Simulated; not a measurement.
Q: Calculated with a radial shooting solver on a logarithmic mesh with Libxc functionals: Dirac Kohn-Sham, BLYP, spin-unpolarised, spherical densities, point nucleus; open shells are shared between the two j in proportion to 2j + 1. Each species is in its NIST ground configuration. Rank Mo+, Cr+, Sg+, W+ by mean radius of the outermost orbital (bohr), largest first.

A: W+ 2.97, Sg+ 2.80, Mo+ 1.91, Cr+ 1.43.

Run times: 8 timed runs behind this took 0.08 to 0.22 s of wall time each (median 0.15 s), on one thread (processor not recorded).
